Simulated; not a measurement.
## Which is lower?

The two ends of one reaction step of C₂H₇InO, singlet (PBE0-D4/def2-TZVP).

A:

```xyz
11
angstrom
In -0.3198 0.2764 0.5783
O 0.7510 -0.1900 -1.6991
C 0.5921 2.0084 0.1167
H 1.1557 0.6544 -1.3838
C -0.7959 -1.7202 1.1130
H 0.4149 -0.0354 -2.5861
H 0.0760 2.5403 -0.6899
H 0.7734 2.6775 0.9588
H -1.1269 -1.7753 2.1503
H 0.0790 -2.3563 0.9736
H -1.5994 -2.0799 0.4682
```

B:

```xyz
11
angstrom
In 0.0893 -0.0120 -0.2286
O 0.7024 -0.5823 -2.0525
C 0.4741 2.0758 0.0172
H 0.9441 2.4536 -0.8904
C -0.7555 -1.6060 0.9369
H 0.5634 -1.5128 -2.2391
H -0.4552 2.6190 0.1955
H 1.1372 2.2478 0.8664
H -1.1243 -1.2505 1.8988
H 0.0044 -2.3704 1.1095
H -1.5798 -2.0624 0.3862
```

Computed with an electronic-structure code (basis: def2-TZVPP); correlated methods freeze the cores. Filled d shells of the heavier atoms are correlated. Core potentials replace the inner electrons of the atoms past krypton. The def2 sets are not built for correlating such inner shells, so the correlated values are less sure here. B3LYP uses VWN-RPA correlation.

Q: Which structure is lower at CCSD(T), and by how much? (Judge from chemistry; the value comes from the calculation.)

A: The calculation gives: B, by 2.167 eV (electronic energy, against the other). By their contacts, A is a complex of C₂H₅In ([CH2][In][CH3]) + H₂O and B is C₂H₇InO ([CH3][In]([CH3])[OH]).

All methods give the same order:

```tsv
method	E(B) − E(A) (eV)
SPW92	-1.921
PBE-D4	-1.980
BLYP-D4	-1.971
r2SCAN-D4	-2.126
B97M-V	-2.142
PBE0-D4	-2.150
B3LYP-D4	-2.114
r2SCAN0-D4	-2.224
BHLYP-D4	-2.311
CAM-B3LYP-D4	-2.279
wB97X-V	-2.375
wB97M-V	-2.256
B2PLYP	-2.168
PBE-QIDH	-2.260
RPA on PBE	-2.134
HF	-2.596
MP2	-2.144
CCSD	-2.257
CCSD(T)	-2.167
```

No T1 diagnostic of these runs exceeds 0.016. The restricted Hartree–Fock reference is unstable towards an unrestricted one at one or more of these structures.

Labels in which every atom is bracketed show which atoms are joined, not bond orders.

For scale, one of the runs: CCSD(T)/def2-TZVPP, 241 basis functions, launched by `dft run in.yaml --threads 8 --pin off --events-out ev --progress --plain --max-ram 19148MiB`. The run took 2.4 min on 8 CPU threads of an Arm Neoverse N1 (shared host), with 5.2 GiB of host memory at its peak.
